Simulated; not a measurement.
Valence configurations of Md (all share [Rn]). All-electron calculation, scalar-relativistic Kohn-Sham, r2SCAN, spin-polarised, spherical densities, finite nucleus; open shells are filled with parallel spins first (spin-orbit coupling, left out, can overturn this in heavy ions); meta-GGA in the generalised Kohn-Sham scheme; Fermi nuclear charge, rms radius 5.89 fm (estimated from 0.836 A^(1/3) + 0.57 fm). Program: a radial shooting solver on a logarithmic mesh with Libxc functionals. Energies are relative to 5f13 7s2; eigenvalues in eV for spin up.

valence               E (eV)  moment (Bohr magnetons)    e(5f)   e(6d)   e(7p)   e(7s)
5f13 7s2               0.000                        1   -5.985       -       -  -4.189
5f13.5 6d0.5 7s1       1.321                        2   -3.524  -0.372       -  -4.359
5f13 6d0.5 7s1.5       1.770                        2   -6.009  -0.582       -  -4.574
5f12.5 6d0.5 7s2       2.909                        2   -8.804  -1.044       -  -4.820
5f13 6d1 7s1           3.081                        3   -5.891  -0.800       -  -4.824
5f13.5 6d1.5           5.058                        2   -4.220  -0.785       -       -
5f12.5 6d0.5 7s1 7p1   5.693                        4  -10.370  -2.452  -2.122  -6.294
5f13 6d1 7p1           6.569                        3   -7.539  -1.711  -1.976       -
5f11 6d2 7s2          15.926                        5  -16.416  -2.962       -  -6.028
5f11 7s2 7p2          20.780                        5  -22.524       -  -3.361  -8.791

NIST lists [Rn] 5f13 7s2 as the ground configuration; this level of theory agrees among the configurations tried. The energies are those of spherical high-spin densities, not of single terms.

Time and hardware: 10 timed runs behind this needed 0.33 to 0.43 s of wall time each (median 0.36 s), on one thread (processor not recorded).
